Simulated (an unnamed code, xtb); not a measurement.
C6H6F2: 10 structures ranked

10 gas-phase structures of C6H6F2, from a drawn sample of its isomers (lower ones may exist). Each was relaxed with GFN2-xTB:

A. `C=C/C=C/C=C(F)F`, a singlet
B. `FC1=CC[C@@]2(F)C[C@@H]12`, a singlet
C. `C[C@@H]1C(F)=C/C1=C/F`, a singlet
D. `FC1=C(F)[C@@H]2C[C@@H]2C1`, a singlet
E. `F[C@@H]1[C@@H]2[C@@H]3C[C@@]1(F)[C@@H]32`, a singlet
F. `C=C[C@@H]1C(F)=C[C@H]1F`, a singlet
G. `C=C1CC(F)=C[C@@H]1F`, a singlet
H. `C/C(F)=C1/C=C(F)C1`, a singlet
I. `F[C@@]12CC=C[C@]1(F)C2`, a singlet
J. `F[C@@H]1[C@@H]2C=C[C@@]1(F)C2`, a singlet

Problem. Make a reasoned guess at their ranking by r2SCAN-D4/def2-SVP single-point energy.

Solution. Calculated order at r2SCAN-D4/def2-SVP: G (0.0), B (4.2), A (5.3), D (6.6), I (9.6), H (16.9), J (20.7), C (21.3), F (25.3), E (26.0) kcal/mol. Less than 1 kcal/mol parts J and C; F and E, so the order within those pairs means little.

Energies above the lowest of each column, in kcal/mol; the last columns are at B3LYP/def2-SVP geometries and were run for some of them only (a dash: not run or not comparable):

| structure | GFN2-xTB | HF/STO-3G | r2SCAN-D4/def2-SVP | B3LYP/def2-SVP | CCSD(T)/def2-SVP + ΔMP2/def2-TZVPP |
| --- | --- | --- | --- | --- | --- |
| G | 3.6 | 6.0 | 0.0 | 0.0 | 0.0 |
| B | 0.0 | 1.3 | 4.2 | 7.6 | 9.4 |
| A | 22.8 | 38.7 | 5.3 | 2.7 | 9.4 |
| D | 1.0 | 0.0 | 6.6 | 10.0 | 11.7 |
| I | 5.3 | 6.7 | 9.6 | 12.4 | – |
| H | 19.9 | 27.1 | 16.9 | 16.9 | – |
| J | 15.7 | 14.9 | 20.7 | – | – |
| C | 23.0 | 30.3 | 21.3 | – | – |
| F | 29.9 | 36.7 | 25.3 | – | – |
| E | 15.8 | 17.4 | 26.0 | – | – |

CCSD(T)/def2-SVP + ΔMP2/def2-TZVPP puts G lowest of those it was run on; GFN2-xTB picks B, HF/STO-3G picks D. Flexible structures stand in one conformer each, not always the lowest. Frequencies (GFN2-xTB) were run for A, B, D, G alone. ΔMP2 is the change of the MP2 energy from the smaller to the larger basis.

Over these structures GFN2-xTB departs from r2SCAN-D4/def2-SVP by 6.0 kcal/mol on average once a common shift is removed. The r2SCAN-D4/def2-SVP energy: about 1.8 s on a shared host (unnamed code).

Hardware for the timed runs behind this: 4 threads of Arm Neoverse V1. The machines were shared, and the unnamed code was a development build.
